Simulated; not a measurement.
Saddle point of CH8OSi2, singlet (CH₈OSi₂ ([CH3][SiH]([OH])[SiH3]) → CH₆Si₂ ([CH2][SiH][SiH3]) + H₂O; bonds formed: O2–H4; bonds broken: Si1–O2, C3–H4), PBE0-D4/def2-TZVP structure:

Si1  (-0.263, 0.312, -0.487)
O2  (0.342, 1.439, 0.985)
C3  (1.351, 0.325, -1.172)
H4  (1.206, 1.344, 0.380)
H5  (-1.319, 1.227, -1.008)
Si6  (-1.092, -1.535, 0.674)
H7  (0.026, 2.353, 1.010)
H8  (1.572, 0.944, -2.038)
H9  (1.977, -0.559, -1.095)
H10  (-1.969, -1.136, 1.808)
H11  (0.051, -2.328, 1.199)
H12  (-1.884, -2.386, -0.254)
(Å)

Energies are electronic, without zero-point energy. Barriers and step energies count from the start structure reached by relaxing down the imaginary mode; all methods use the PBE0-D4 structures, on which another method's saddle can fall below an end. Computed with an electronic-structure code (basis: def2-TZVPP, with def2-QZVPP for the basis limit); correlated methods freeze the cores. B3LYP uses VWN-RPA correlation. Extrapolation: Hartree–Fock as exp(−7.88 √X), correlation as X^−2.97.

| method | barrier (eV) | step energy (eV) |
| --- | --- | --- |
| SPW92 | ? | 2.800 |
| PBE-D4 | ? | 2.691 |
| BLYP-D4 | 2.914 | 2.656 |
| r2SCAN-D4 | 3.047 | 2.927 |
| B97M-V | 3.138 | 2.933 |
| PBE0-D4 | 3.049 | 2.913 |
| B3LYP-D4 | 3.101 | 2.852 |
| r2SCAN0-D4 | 3.184 | 3.052 |
| BHLYP-D4 | 3.365 | 3.089 |
| CAM-B3LYP-D4 | 3.202 | 3.010 |
| wB97X-V | 3.233 | 3.061 |
| wB97M-V | 3.108 | 2.929 |
| B2PLYP | 3.141 | 2.920 |
| PBE-QIDH | 3.195 | 3.057 |
| RPA on PBE | ? | 2.865 |
| HF | 3.765 | 3.299 |
| MP2 | 3.127 | 2.963 |
| CCSD | 3.282 | 3.008 |
| CCSD(T) | 3.157 | 2.914 |

Q: Fill in the withheld barriers. (An estimate is asked for; the value comes from the calculation.)

A: By the calculation: SPW92 2.661; PBE-D4 2.811; RPA on PBE 3.129 eV. Each is the energy of the saddle less that of the start structure, by the same method.

For comparison, the barrier by CCSD(T) at an estimated basis limit (MP2 extrapolated from triple and quadruple zeta, plus CCSD(T) − MP2 in triple zeta) is 3.152 eV.

No T1 diagnostic of these runs exceeds 0.015.

Labels in which every atom is bracketed show which atoms are joined, not bond orders.

For scale, one of the runs: CCSD(T)/def2-TZVPP, 258 basis functions, launched by `dft run in.yaml --threads 4 --pin off --events-out ev --progress --plain --max-ram 9574MiB`. Hardware: 4 CPU threads of an Arm Neoverse V2, shared host. Wall time 120 s; peak host memory 5.6 GiB.
